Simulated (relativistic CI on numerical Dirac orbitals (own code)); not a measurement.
## Electric-dipole transitions in Db

Computed by Dirac-Coulomb-Breit CI, KLI orbitals optimised for each configuration, a model potential for QED, valence Slater integrals scaled by 0.85, P86 correlation energy added to each configuration (own radial code, finite nucleus).

Configuration list (outside the closed core [Rn] 5f14): 6d3.7s2, 6d2.7s2.7p, 6d3.7s.7p, 6d4.7s, 6d5, 6d2.7s2.8s, 6d3.7s.7d, 6d2.7s2.8p, 6d2.7s2.9s, 6d2.7s2.7d, 6d2.7s2.6f, 6d2.7s2.9p, 6d2.7s2.8d, 6d.7s2.7p2, 7s2.7p3, 6d.7s.7p3, 7s2.7p2.8s, 6d.7s.7p2.7d, 7s2.7p2.8p, 6d3.7p2, 6d2.7p3, 6d2.7p2.8s, 6d2.7p2.8p. Double excitations out of closed p, d and f shells are left out; levels of such configurations are missing from the list, as are those of other unlisted configurations, and high levels can miss mixing partners. These lack a partner that the ground configuration has and come out too high: 6d2.7s2.9s, 6d2.7s2.7d, 6d2.7s2.6f, 6d2.7s2.9p, 6d2.7s2.8d.

| λ vac (nm) | Lower | Upper | A (s⁻¹) | gf | Branching (%) |
| --- | --- | --- | --- | --- | --- |
| 217.12 | 6d3.7s2 4F_3/2 [1] | 6d3.7s.7p 4G°_5/2 [185] | 1.13e+08 | 4.80e-01 | 58.1 |
| 222.26 | 6d3.7s2 4F_3/2 [1] | 6d3.7s.7p 4D°_1/2 [177] | 1.54e+08 | 2.29e-01 | 78.3 |
| 227.63 | 6d3.7s2 4F_3/2 [1] | 6d3.7s.7p 4G°_5/2 [168] | 3.71e+08 | 1.73e+00 | 79.8 |
| 227.64 | 6d3.7s2 4F_5/2 [2] | 6d3.7s.7p 4G°_7/2 [197] | 4.59e+07 | 2.85e-01 | 31.6 |
| 234.98 | 6d3.7s2 4F_3/2 [1] | 6d2.7s2.8p 4F°_5/2 [148] | 6.79e+07 | 3.37e-01 | 72.3 |
| 239.60 | 6d3.7s2 4F_5/2 [2] | 6d3.7s.7p 4P°_3/2 [178] | 1.11e+08 | 3.82e-01 | 59.7 |
| 240.29 | 6d3.7s2 4F_5/2 [2] | 6d3.7s.7p 4G°_7/2 [176] | 5.26e+07 | 3.64e-01 | 65.3 |
| 246.28 | 6d3.7s2 4F_5/2 [2] | 6d3.7s.7p 4G°_5/2 [168] | 7.37e+07 | 4.02e-01 | 15.8 |
| 250.43 | 6d3.7s2 4F_5/2 [2] | 6d3.7s.7p 4G°_5/2 [159] | 4.97e+07 | 2.80e-01 | 45.9 |
| 254.48 | 6d3.7s2 4F_9/2 [7] | 6d3.7s.7p 4G°_7/2 [197] | 4.70e+07 | 3.65e-01 | 32.4 |
| 254.51 | 6d3.7s2 4F_9/2 [7] | 6d3.7s.7p 4H°_11/2 [196] | 4.05e+07 | 4.72e-01 | 79.4 |
| 257.00 | 6d2.7s2.7p 4G°_5/2 [3] | 6d2.7s2.7d 4H_7/2 [160] | 8.61e+07 | 6.82e-01 | 59.0 |
| 258.88 | 6d3.7s2 4F_3/2 [1] | 6d3.7s.7p 4D°_3/2 [118] | 5.72e+07 | 2.30e-01 | 34.5 |
| 259.00 | 6d2.7s2.7p 4G°_5/2 [3] | 6d2.7s2.7d 4G_5/2 [154] | 5.75e+07 | 3.47e-01 | 38.7 |
| 259.51 | 6d3.7s2 4F_3/2 [1] | 6d3.7s.7p 4D°_1/2 [117] | 1.86e+08 | 3.75e-01 | 78.4 |
| 259.86 | 6d3.7s2 4F_7/2 [5] | 6d3.7s.7p 4D°_7/2 [174] | 4.10e+07 | 3.32e-01 | 25.2 |
| 263.15 | 6d3.7s2 4F_7/2 [5] | 6d3.7s.7p 4F°_9/2 [170] | 3.41e+07 | 3.54e-01 | 58.3 |
| 263.43 | 6d3.7s2 4F_3/2 [1] | 6d3.7s.7p 4F°_5/2 [114] | 5.23e+07 | 3.26e-01 | 60.3 |
| 267.60 | 6d3.7s2 4F_5/2 [2] | 6d3.7s.7p 4F°_7/2 [130] | 5.11e+07 | 4.39e-01 | 56.2 |
| 273.47 | 6d3.7s2 4F_9/2 [7] | 6d3.7s.7p 4D°_7/2 [174] | 7.12e+07 | 6.39e-01 | 43.7 |
| 283.28 | 6d3.7s2 4F_5/2 [2] | 6d3.7s.7p 4D°_3/2 [118] | 6.96e+07 | 3.35e-01 | 42.0 |
| 285.66 | 6d3.7s2 4F_9/2 [7] | 6d3.7s.7p 4G°_11/2 [153] | 5.02e+07 | 7.37e-01 | 86.3 |
| 287.44 | 6d3.7s2 4F_3/2 [1] | 6d3.7s.7p 4G°_5/2 [93] | 3.22e+07 | 2.40e-01 | 72.9 |
| 288.29 | 6d2.7s2.7p 4F°_3/2 [8] | 6d2.7s2.7d 4F_3/2 [171] | 9.25e+07 | 4.61e-01 | 49.6 |
| 290.77 | 6d3.7s2 4F_5/2 [2] | 6d2.7s2.7p 2F°_7/2 [112] | 2.47e+07 | 2.51e-01 | 57.5 |
| 297.48 | 6d2.7s2.7p 4F°_3/2 [8] | 6d2.7s2.7d 4G_5/2 [154] | 5.51e+07 | 4.38e-01 | 37.0 |
| 334.50 | 6d2.7s2.7p 4G°_7/2 [12] | 6d2.7s2.8s 4F_5/2 [139] | 5.55e+07 | 5.58e-01 | 38.2 |
| 335.10 | 6d2.7s2.7p 4G°_5/2 [3] | 6d.7s2.7p2 4F_3/2 [88] | 3.99e+07 | 2.69e-01 | 37.7 |
| 390.07 | 6d2.7s2.7p 4F°_7/2 [25] | 6d2.7s2.7d 2H_9/2 [165] | 3.99e+07 | 9.11e-01 | 29.4 |
| 402.46 | 6d2.7s2.7p 4F°_3/2 [8] | 6d.7s2.7p2 4F_3/2 [88] | 5.65e+07 | 5.49e-01 | 53.3 |

Terms are leading LS components. Brackets give the number of a level in order of energy, since labels repeat. The list gives strong lines, with weight on those to low levels, without lines whose two gauges differ by over a factor of 2.5, among the lowest 200 of 2843 levels, so that lines to higher ones, which can be the strongest, are missing, and without lines across small gaps between configurations, and without 42 lines that miss the measured interval by over 3.5 %, start from a term whose rates miss tabulated ones by over 60 %, have gauges far apart or, lacking measured levels, span too small a gap for the errors found; lines with a level outside our table were not tested and can miss by more. Levels whose partners in the same complex of configurations lie outside the list can be far off, and so can their lines. Rates are taken at the computed energies, electric ones in the length gauge.

Correlation outside the listed configurations is missing or only estimated: errors of thousands of cm⁻¹ between configurations and terms are usual at this charge. Rates and lifetimes follow the computed energies and can be off by large factors. The fine structure of a lone outer electron comes out too small, for d and f at times inverted, and misplaced configurations move strength between like terms.

LS names give the leading component of a level, which can be under half, so a name can repeat, a term be missing and a line seem to break the LS rules.

Timing: the calculation behind this took 7.9 s on one thread of Arm Neoverse N1. The host was shared, so the time is rough.
